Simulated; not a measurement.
Reactions of C₂H₉GaSi (`C[SiH2][CH2][GaH2]`).

Computed with an electronic-structure code on PBE0-D4/def2-TZVP structures; ΔE is electronic, products minus reactants. CBS: MP2 limit from def2 TZ/QZ plus the TZ coupled-cluster correction, frozen cores. This one scheme is used for every species. Functionals use def2-TZVPP. Triplets are unrestricted, without spin–orbit coupling. For Ga, Ge outer-core shells are correlated without core-valence functions, which leaves a few kJ/mol of doubt a bond. Scalar relativity is left out up to krypton. One conformer a species, not always the lowest. Close contacts that the SMILES don't draw, and that count in the energies: Ga···O 2.24 Å in `O[SiH2][CH2][GaH2]`; Ga···Cl 2.78 Å in `Cl[SiH2][CH2][GaH2]`; Ga···F 2.25 Å in `[F][GeH2][CH2][GaH2]`.

| reaction | r2SCAN-D4 (kJ/mol) | ωB97M-V (kJ/mol) | CCSD(T)/CBS(def2) (kJ/mol) |
| --- | --- | --- | --- |
| `C[SiH2][CH2][GaH2]` + `C[O][GeH]([OH])[OH]` → `C[O][GeH]([OH])[O]C` + `[SiH3][CH2][GaH2]` | 100 | 99 | 100 |
| `C[SiH2][CH2][GaH2]` → `[CH2]` (triplet) + `[SiH3][CH2][GaH2]` | 458 | 482 | 479 |
| `C[SiH2][CH2][GaH2]` + `BN` → `BN[CH2][GaH2]` + `C[SiH3]` | 100 | 99 | 100 |
| `C[SiH2][CH2][GaH2]` + NH₃ → `N[CH2][GaH2]` + `C[SiH3]` | 112 | 108 | 113 |
| `C[SiH2][CH2][GaH2]` + H₂O → `O[SiH2][CH2][GaH2]` + CH₄ | -127 | -126 | -120 |
| `C[SiH2][CH2][GaH2]` + `O[SiH](S)Cl` → `S[SiH](Cl)[O][GaH2]` + `C[SiH2]C` | -94 | -92 | -89 |
| `C[SiH2][CH2][GaH2]` + HCl → `Cl[SiH2][CH2][GaH2]` + CH₄ | -124 | -122 | -119 |
| `C[SiH2][CH2][GaH2]` + `BO` → `B[O][GaH2]` + `C[SiH2]C` | -64 | -61 | -55 |
| `C[SiH2][CH2][GaH2]` → `[CH2]` (triplet) + `C[SiH2][GaH2]` | 443 | 472 | 472 |
| `C[SiH2][CH2][GaH2]` + `[F][GeH2][C](F)(F)F` → `C[SiH2]C(F)(F)F` + `[F][GeH2][CH2][GaH2]` | -41 | -43 | -42 |

Largest T1 diagnostic: 0.016, for `B[O][GaH2]`.

Wall times of runs on species here (2 to 14 atoms): PBE0-D4/def2-TZVPP single point (24 runs), 0.2 to 7 s each on 2 to 4 threads, plus one NVIDIA H100 GPU for one of the runs; PBE0-D4/def2-TZVP vibrational analysis (22 runs), 0.8 s to 3.8 min each on 2 to 4 threads, plus one NVIDIA H100 GPU for one of the runs. They ran on various AMD EPYC, Arm Neoverse and Intel Xeon processors (where recorded). Some hosts and some GPUs were shared with other jobs. The program was a development build.
